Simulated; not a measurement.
Vertical singlet–triplet gap (eV) of eight compounds of closed-shell metals: PBE beside PBE0, computed with an electronic-structure code for isolated molecules in the bases named; differences from unrounded values. The eight are the first of their class met in an unordered collection, after screening for sound electronic states; none was chosen by its value. Functionals give these values as differences of separate SCF runs (ΔSCF), EOM-CCSD as a root; each molecule has one DFT geometry for both levels.

```tsv
molecule	basis	PBE0	PBE	difference
Ga(H)(Me)(OMe) (C2H7GaO), SMILES C[O][GaH][CH3]	def2-SVPD	5.29	4.88	-0.41
ZnBr2, SMILES [Br][Zn][Br]	def2-SVPD	5.07	4.54	-0.53
Zn(F)(NMe2) (C2H6FNZn), SMILES C[N](C)[Zn][F]	def2-SVPD	3.54	(withheld)	(withheld)
Ga(Me)(SH)2 (CH5GaS2), SMILES [CH3][Ga]([SH])[SH]	def2-SVPD	5.04	(withheld)	(withheld)
Al(Cl)(Br)(vinyl) (C₂H₃AlBrCl), SMILES C=[CH][Al]([Cl])[Br]	def2-SVPD	3.80	3.95	0.15
Al(F)(Et)(NH2) (C₂H₇AlFN), SMILES C[CH2][Al]([F])[NH2]	def2-SVPD	5.69	5.33	-0.35
C2H6FMgN, SMILES [F][Mg][N](C)C	def2-SVPD	3.06	(withheld)	(withheld)
CH4AlFOS, SMILES C[O][Al]([F])[SH]	def2-SVPD	5.44	4.92	-0.53
```

### Question
Some entries are withheld; supply them. (Estimate from the structure and the level; the computed values follow.)

### Answer

- Zn(F)(NMe2) (C2H6FNZn), SMILES C[N](C)[Zn][F], PBE: 3.41
- Zn(F)(NMe2) (C2H6FNZn), SMILES C[N](C)[Zn][F], difference: -0.14
- Ga(Me)(SH)2 (CH5GaS2), SMILES [CH3][Ga]([SH])[SH], PBE: 4.69
- Ga(Me)(SH)2 (CH5GaS2), SMILES [CH3][Ga]([SH])[SH], difference: -0.34
- C2H6FMgN, SMILES [F][Mg][N](C)C, PBE: 2.99
- C2H6FMgN, SMILES [F][Mg][N](C)C, difference: -0.07

PBE lies below PBE0 in 7 and above it in 1 of the eight; the mean signed difference is -0.28 and the largest -0.53 eV.
